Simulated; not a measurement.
Neutral americium, configuration [Rn] 5f7 7s2.

Method: Dirac Kohn-Sham, PBE, spin-unpolarised, spherical densities, finite nucleus; open shells are shared between the two j in proportion to 2j + 1; Fermi nuclear charge, rms radius 5.9048 fm; computed with a radial shooting solver on a logarithmic mesh with Libxc functionals.

Energy parts (eV):
part                       energy
total                  -829839.59
kinetic                1032932.17
electron-nucleus      -2157237.04
Hartree                 308292.79
exchange-correlation    -13827.52

Orbitals (lengths in bohr, moments of r in powers of bohr; <r^-3> diverges for s and p1/2; r(90%) holds 90 % of the orbital's charge):
orbital  occ.  eigenvalue (eV)  <r^-3>  r(90%)
1s1/2       2        -125077.2       -  0.0242
2s1/2       2        -23648.47       -  0.0853
2p1/2       2        -22857.87       -  0.0737
2p3/2       4        -18363.77   39730  0.0878
3s1/2       2        -6030.338       -   0.207
3p1/2       2        -5663.523       -   0.199
3p3/2       4        -4619.327    9995   0.226
3d3/2       4        -4034.038    1785   0.201
3d5/2       6        -3826.004    1347   0.209
4s1/2       2        -1564.054       -   0.435
4p1/2       2        -1395.768       -   0.437
4p3/2       4        -1119.136    2685   0.489
4d3/2       4        -850.3083   452.9   0.495
4d5/2       6        -799.9568   332.3   0.510
4f5/2       6        -446.1344   83.71   0.512
4f7/2       8        -432.6512   78.01   0.519
5s1/2       2        -350.6866       -   0.885
5p1/2       2        -283.5243       -   0.924
5p3/2       4        -215.5407   656.6    1.04
5d3/2       4        -116.7404   92.88    1.18
5d5/2       6        -106.6141   67.02    1.22
6s1/2       2         -50.4296       -    1.98
6p1/2       2         -30.9722       -    2.25
6p3/2       4         -20.3976   95.39    2.66
7s1/2       2          -3.8882       -    6.04
5f5/2       3          -3.1169   7.636    2.20
5f7/2       4          -1.9641   6.790    2.34

The highest occupied level is 5f7/2 at -1.964 eV. The electron density at the nucleus is 7.883e+06 e/bohr^3. The density falls to 0.001 e/bohr^3 at r = 5.20 bohr. Summed over all electrons, <r^2> = 96.54 bohr^2, which gives a Langevin (diamagnetic) susceptibility term of -76.5 x 10^-6 cm^3/mol. For comparison, the ionisation energy in NIST's Atomic Spectra Database is 5.974 eV (measured). In exact Kohn-Sham theory the highest level is minus the ionisation energy, but local and semilocal functionals leave it too shallow, through self-interaction and a potential that decays too fast; potentials with the right tail come closer.

Beside tabulated values, note that spin-unpolarised runs miss the spin-polarisation part of the exchange energy of open shells.

Run time: the calculation behind this took 0.28 s (wall time) on one thread (processor not recorded).
